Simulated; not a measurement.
## Molecular dynamics of C3H3ClF2Si

Input:

```yaml
crystal:
  periodic: [false, false, false]
  atoms:
    - { symbol: C, position_ang: [0.435376, -1.049928, 1.202004] }
    - { symbol: C, position_ang: [-0.009278, -0.161966, 0.053415] }
    - { symbol: C, position_ang: [-0.357884, -0.289062, -1.280494] }
    - { symbol: F, position_ang: [-0.462873, -1.308207, -2.171021] }
    - { symbol: Si, position_ang: [-0.429077, 1.42876, -0.714412] }
    - { symbol: F, position_ang: [-1.801888, 2.273344, -0.397821] }
    - { symbol: Cl, position_ang: [1.046287, 2.889036, -1.203506] }
    - { symbol: H, position_ang: [0.450673, -2.116014, 0.89948] }
    - { symbol: H, position_ang: [-0.24338, -0.945143, 2.073764] }
    - { symbol: H, position_ang: [1.455145, -0.77202, 1.541391] }
basis:
  gaussian: { orbitals: STO-3G }
hamiltonian:
  xc: pbe
md:
  timestep: 0.5
  n_steps: 400
  ensemble: nve
  temperature: 700.0
  initial_velocities: maxwell_boltzmann
  seed: 955679
scf:
  lower_state_search: "off"
```

Launched with:

```bash
$ dft run input.yaml --threads 1 --pin off --max-ram 2048MiB --backend cpu --events-out ev --progress --plain --runs-dir out
```

It starts from a relaxed structure.

Output, in part (step lines, the closing report, with atoms numbered from 0):

```
md step     0: t =     0.00 fs  T =   700.0 K  F+E_penalty+E_count = -28630.08499325 eV  E_kin = 0.723856 eV  conserved = -28629.36113726 eV  (15 SCF iters)
md step     1: t =     0.50 fs  T =   682.2 K  F+E_penalty+E_count = -28630.06631482 eV  E_kin = 0.705410 eV  conserved = -28629.36090435 eV  (20 SCF iters)
md step     2: t =     1.00 fs  T =   634.3 K  F+E_penalty+E_count = -28630.01570520 eV  E_kin = 0.655915 eV  conserved = -28629.35978982 eV  (20 SCF iters)
md step     3: t =     1.50 fs  T =   573.5 K  F+E_penalty+E_count = -28629.95120115 eV  E_kin = 0.593013 eV  conserved = -28629.35818860 eV  (21 SCF iters)
md step     4: t =     2.00 fs  T =   523.0 K  F+E_penalty+E_count = -28629.89772123 eV  E_kin = 0.540777 eV  conserved = -28629.35694437 eV  (21 SCF iters)
md step     5: t =     2.50 fs  T =   500.5 K  F+E_penalty+E_count = -28629.87432364 eV  E_kin = 0.517521 eV  conserved = -28629.35680254 eV  (21 SCF iters)
md step     6: t =     3.00 fs  T =   508.2 K  F+E_penalty+E_count = -28629.88327802 eV  E_kin = 0.525509 eV  conserved = -28629.35776878 eV  (21 SCF iters)
md step     7: t =     3.50 fs  T =   532.6 K  F+E_penalty+E_count = -28629.90989961 eV  E_kin = 0.550764 eV  conserved = -28629.35913548 eV  (22 SCF iters)
[... lines left out ...]
md step   397: t =   198.50 fs  T =   511.9 K  F+E_penalty+E_count = -28629.88935847 eV  E_kin = 0.529335 eV  conserved = -28629.36002386 eV  (21 SCF iters)
md step   398: t =   199.00 fs  T =   480.3 K  F+E_penalty+E_count = -28629.85615049 eV  E_kin = 0.496627 eV  conserved = -28629.35952382 eV  (21 SCF iters)
md step   399: t =   199.50 fs  T =   437.0 K  F+E_penalty+E_count = -28629.81050063 eV  E_kin = 0.451926 eV  conserved = -28629.35857472 eV  (21 SCF iters)
md step   400: t =   200.00 fs  T =   396.2 K  F+E_penalty+E_count = -28629.76728795 eV  E_kin = 0.409656 eV  conserved = -28629.35763222 eV  (21 SCF iters)
Total energy: -28629.76730934 eV, -1052.1245426649 hartree
Atom 0 at     0.685034    -0.880315     1.099007 Å, force     2.668933    -1.335968    -2.023119 eV/Å
Atom 1 at    -0.045199    -0.129208     0.036661 Å, force     0.343051     0.093736    -0.343280 eV/Å
Atom 2 at    -0.384309    -0.271211    -1.294873 Å, force    -0.891867    -0.267634    -0.160803 eV/Å
Atom 3 at    -0.509106    -1.275296    -2.197712 Å, force     0.324559    -0.041197    -0.012529 eV/Å
Atom 4 at    -0.565448     1.415258    -0.706127 Å, force     1.000167     0.918050    -0.408785 eV/Å
Atom 5 at    -1.841088     2.400473    -0.448824 Å, force    -0.352110     0.013116     0.147223 eV/Å
Atom 6 at     1.106204     2.724470    -1.109030 Å, force    -0.403963     0.027094    -0.045131 eV/Å
Atom 7 at     1.074974    -1.880154     0.691960 Å, force    -0.656301     1.047276     0.444862 eV/Å
Atom 8 at     0.041308    -1.088569     1.903065 Å, force    -1.255390    -0.436275     2.307471 eV/Å
Atom 9 at     1.616798    -0.341163     1.428784 Å, force    -0.777079    -0.018198     0.094090 eV/Å
Dipole moment:    -0.431395    -0.452494     0.166419 e Å
```

The steps, from the saved trajectory:

```
time (fs)  T (K)  potential energy less start (eV)  conserved less start (meV/atom)
      0.0    700                             0.000                             0.00
      6.5    393                             0.321                             0.36
     13.0    337                             0.379                             0.31
     19.5    448                             0.261                             0.06
     26.0    349                             0.366                             0.32
     32.5    359                             0.356                             0.40
     39.0    366                             0.346                             0.13
     45.5    303                             0.413                             0.24
     52.0    223                             0.497                             0.41
     58.5    309                             0.406                             0.21
     65.0    380                             0.333                             0.16
     71.5    320                             0.396                             0.35
     78.0    241                             0.477                             0.23
     84.5    214                             0.503                             0.10
     91.0    307                             0.409                             0.30
     97.5    305                             0.412                             0.29
    104.0    390                             0.321                             0.06
    110.5    238                             0.480                             0.28
    117.0    234                             0.485                             0.35
    123.5    485                             0.223                             0.09
    130.0    394                             0.318                             0.25
    136.5    402                             0.312                             0.37
    143.0    405                             0.306                             0.15
    149.5    364                             0.350                             0.19
    156.0    367                             0.348                             0.35
    162.5    477                             0.232                             0.19
    169.0    505                             0.203                             0.17
    175.5    273                             0.445                             0.35
    182.0    330                             0.385                             0.21
    188.5    445                             0.265                             0.12
    195.0    461                             0.250                             0.31
```

All steps were run. The conserved energy stayed within 0.45 meV per atom of its start (net change 0.35 meV per atom), so the integration is sound. The temperature averaged 0.54 of the 700 K drawn at the start: a run that starts near a minimum puts about half its kinetic energy into the potential. A run of 0.2 ps of so small a system gives no equilibrium averages. Limits of this set-up: minimal basis.

The same pairs are bonded in the first frame and the last. Pairs count as bonded within 1.25 times the sum of covalent radii (0.12 Å more for H–H).

Last frame:

```xyz
10
Properties=species:S:1:pos:R:3
C 0.685 -0.880 1.099
C -0.045 -0.129 0.037
C -0.384 -0.271 -1.295
F -0.509 -1.275 -2.198
Si -0.565 1.415 -0.706
F -1.841 2.401 -0.449
Cl 1.106 2.724 -1.109
H 1.075 -1.880 0.692
H 0.041 -1.089 1.903
H 1.617 -0.341 1.429
```

Time of the run: 7.2 min on 1 CPU thread of a shared host.
